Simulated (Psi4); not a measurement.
Nuclear repulsion and electron count by hand

System: F$_{2}$Zn (SMILES [F][Zn][F]), singlet, geometry from GFN2-xTB (such geometries of metal compounds can be far from the true shape). Level: Psi4 with M06-2X/cc-pVDZ. Sums are taken with unrounded values, so a last digit can differ.

Coordinates (Å):

```
atom         x         y         z
----  --------  --------  --------
Zn1    0.11178   0.21962   0.22607
F2    -0.39395   0.70093  -1.31061
F3     0.02133  -1.43298   0.55705
```

Question: Work out the nuclear repulsion energy and the numbers of alpha and beta electrons.

Answer: In atomic units each pair adds Z_i Z_j / r_ij, with r in bohr (1 bohr = 0.529177 Å).
| pair | r (Å) | r (bohr) | Z_i Z_j | term (Eh) |
|---|---|---|---|---|
| Zn1-F2 | 1.6878 | 3.1896 | 270 | 84.6512 |
| Zn1-F3 | 1.6878 | 3.1896 | 270 | 84.6512 |
| F2-F3 | 2.8660 | 5.4160 | 81 | 14.9556 |
The sum is 184.2580 Eh; Psi4 gives 184.2580 Eh. The atomic numbers add up to 48, so at charge +0 there are 48 electrons; multiplicity 1 means 0 unpaired, so 24 alpha and 24 beta.
